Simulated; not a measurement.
Other settings, tried on dibenziodolium mesylate, `CS(=O)(=O)[O-].c1ccc2c(c1)[I+]c1ccccc1-2`.

```yaml
crystal:
  periodic: [false, false, false]
  atoms:
    - {symbol: C, position_ang: [-5.173321, 0.735361, -1.316392]}
    - {symbol: S, position_ang: [-3.385955, 0.615935, -1.545592]}
    - {symbol: O, position_ang: [-2.980610, 1.763264, -2.400075]}
    - {symbol: O, position_ang: [-2.865568, 0.823221, -0.069285]}
    - {symbol: O, position_ang: [-3.078106, -0.758612, -2.018462]}
    - {symbol: H, position_ang: [-5.634405, 0.627397, -2.315382]}
    - {symbol: H, position_ang: [-5.496000, -0.080730, -0.645044]}
    - {symbol: H, position_ang: [-5.403911, 1.725603, -0.883801]}
    - {symbol: C, position_ang: [0.930129, 2.650258, -1.392218]}
    - {symbol: C, position_ang: [2.271707, 2.342425, -1.108122]}
    - {symbol: C, position_ang: [2.597742, 1.214715, -0.347331]}
    - {symbol: C, position_ang: [1.585240, 0.366239, 0.154531]}
    - {symbol: C, position_ang: [0.256422, 0.731688, -0.151352]}
    - {symbol: C, position_ang: [-0.110378, 1.838431, -0.908465]}
    - {symbol: I, position_ang: [-1.170693, -0.638337, 0.667601]}
    - {symbol: C, position_ang: [0.657303, -1.569669, 1.333967]}
    - {symbol: C, position_ang: [0.727205, -2.749055, 2.080975]}
    - {symbol: C, position_ang: [1.990349, -3.235312, 2.454818]}
    - {symbol: C, position_ang: [3.153529, -2.538482, 2.080029]}
    - {symbol: C, position_ang: [3.068352, -1.358736, 1.331997]}
    - {symbol: C, position_ang: [1.808940, -0.851688, 0.943833]}
    - {symbol: H, position_ang: [0.675497, 3.529127, -2.002981]}
    - {symbol: H, position_ang: [3.075521, 2.987879, -1.492481]}
    - {symbol: H, position_ang: [3.651553, 0.978139, -0.138861]}
    - {symbol: H, position_ang: [-1.162123, 2.059172, -1.148695]}
    - {symbol: H, position_ang: [-0.183496, -3.294418, 2.373746]}
    - {symbol: H, position_ang: [2.066637, -4.163243, 3.041389]}
    - {symbol: H, position_ang: [4.140661, -2.923906, 2.375716]}
    - {symbol: H, position_ang: [3.987770, -0.826646, 1.045937]}
basis:
  gaussian: {orbitals: STO-3G, nuclear_model: gaussian}
hamiltonian: {xc: {name: BLYP}, dispersion: d3bjatm, pseudopotentials: {relativity: none}}
scf: {omitted_lower_state_checks: [starts]}
output: {forces: true}
```

```sh
$ dft run in.yaml --threads 2 --pin off --events-out ev --progress --plain --max-ram 20480MiB --backend cuda --devices 0, --max-vram 18GiB
```

Output, abridged:

```
Functional definition: BLYP
1715 factors; integrals over basis functions are off by at most 3.8e-5 eV
mean field evaluation 1: about -216697.4294 eV, gradient 6.5e1 eV
mean field evaluation 2: about -216154.9506 eV, gradient 2.2e2 eV
mean field evaluation 4: about -216705.1861 eV, gradient 4.0e1 eV
mean field evaluation 8: about -216709.6558 eV, gradient 2.0e1 eV
mean field evaluation 16: about -216711.7879 eV, gradient 1.5e-1 eV
mean field -216711.78580978 eV, -7964.0112359852 hartree, gradient 1.5e-5 eV, S^2 0.000000; 0 other end points of the search recorded, 0 dependent functions left out
reference -216711.78629948 eV, -7964.0112539813 hartree; 91, 91 occupied and 36, 36 virtual orbitals, 1715 factors
Total energy: -216714.27665917 eV, -7964.1027730120 hartree
Atom 0 at    -5.173321     0.735361    -1.316392 Å, force    -4.148848     0.368796     0.863377 eV/Å
Atom 1 at    -3.385955     0.615935    -1.545592 Å, force    -1.377243    -0.792407    -1.587000 eV/Å
Atom 2 at    -2.980610     1.763264    -2.400075 Å, force     2.554784     6.893859    -4.518653 eV/Å
Atom 3 at    -2.865568     0.823221    -0.069285 Å, force     3.059301     1.333141     7.838545 eV/Å
Atom 4 at    -3.078106    -0.758612    -2.018462 Å, force     1.664868    -7.819327    -2.547348 eV/Å
Atom 5 at    -5.634405     0.627397    -2.315382 Å, force    -0.172718     0.030676     0.139322 eV/Å
Atom 6 at    -5.496000    -0.080730    -0.645044 Å, force    -0.250501     0.095905    -0.011384 eV/Å
Atom 7 at    -5.403911     1.725603    -0.883801 Å, force    -0.279582    -0.072935     0.013648 eV/Å
Atom 8 at     0.930129     2.650258    -1.392218 Å, force    -0.296230     0.706500    -0.488536 eV/Å
Atom 9 at     2.271707     2.342425    -1.108122 Å, force     0.512632     0.446962    -0.270866 eV/Å
Atom 10 at     2.597742     1.214715    -0.347331 Å, force     0.859665    -0.165220     0.159271 eV/Å
Atom 11 at     1.585240     0.366239     0.154531 Å, force     0.124883     0.610601    -0.375257 eV/Å
Atom 12 at     0.256422     0.731688    -0.151352 Å, force    -0.314078    -0.308900     0.190670 eV/Å
Atom 13 at    -0.110378     1.838431    -0.908465 Å, force     0.022145     0.195585    -0.111025 eV/Å
Atom 14 at    -1.170693    -0.638337     0.667601 Å, force    -3.160769    -0.553006     0.270170 eV/Å
Atom 15 at     0.657303    -1.569669     1.333967 Å, force     0.240961     0.313463    -0.257315 eV/Å
Atom 16 at     0.727205    -2.749055     2.080975 Å, force    -0.451933    -0.171886     0.086601 eV/Å
Atom 17 at     1.990349    -3.235312     2.454818 Å, force     0.058158    -0.642594     0.410397 eV/Å
Atom 18 at     3.153529    -2.538482     2.080029 Å, force     0.648588    -0.283516     0.210258 eV/Å
Atom 19 at     3.068352    -1.358736     1.331997 Å, force     0.776902     0.412973    -0.214289 eV/Å
Atom 20 at     1.808940    -0.851688     0.943833 Å, force     0.172212    -0.622943     0.421419 eV/Å
Atom 21 at     0.675497     3.529127    -2.002981 Å, force     0.013792     0.217042    -0.133098 eV/Å
Atom 22 at     3.075521     2.987879    -1.492481 Å, force     0.144580     0.131989    -0.080615 eV/Å
Atom 23 at     3.651553     0.978139    -0.138861 Å, force     0.209275    -0.025652     0.029995 eV/Å
Atom 24 at    -1.162123     2.059172    -1.148695 Å, force    -0.840527    -0.035611    -0.220185 eV/Å
Atom 25 at    -0.183496    -3.294418     2.373746 Å, force    -0.202603    -0.092392     0.048606 eV/Å
Atom 26 at     2.066637    -4.163243     3.041389 Å, force     0.051427    -0.188422     0.121068 eV/Å
Atom 27 at     4.140661    -2.923906     2.375716 Å, force     0.182994    -0.076081     0.058774 eV/Å
Atom 28 at     3.987770    -0.826646     1.045937 Å, force     0.197866     0.093396    -0.046549 eV/Å
Dipole moment:     0.397721    -0.150428     0.592598 e Å
Checks for a lower state left out: starts
```

It took 6.5 s on 2 threads of AMD EPYC 7R13 on a shared host and a share (18 GiB) of an NVIDIA H100 80GB HBM3.
